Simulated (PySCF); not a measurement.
Isomers of C5H10. Gas-phase values, no solvent. One relaxed conformer stands for each flexible species; it need not be the lowest. Strings in code marks are SMILES.

A: `CC/C=C\C` (C–C–C–C torsion 118°)
B: `C(CC)(C)=C` (C–C–C–C torsion 117°)
C: `CC(=CC)C`
D: `C1CCCC1`
E: `CC(C=C)C` (C–C–C–C torsion 118°)
F: `[C@H]1(C[C@@H]1C)C`

**Question.** Put the candidates in order of HOMO, lowest first, for PBE-D3(BJ)/def2-TZVP // PBE0-D3(BJ)/def2-TZVP (PySCF).

**Answer.** D (-7.30 eV), F (-6.33 eV), E (-6.26 eV), B (-5.93 eV), A (-5.80 eV), C (-5.51 eV)
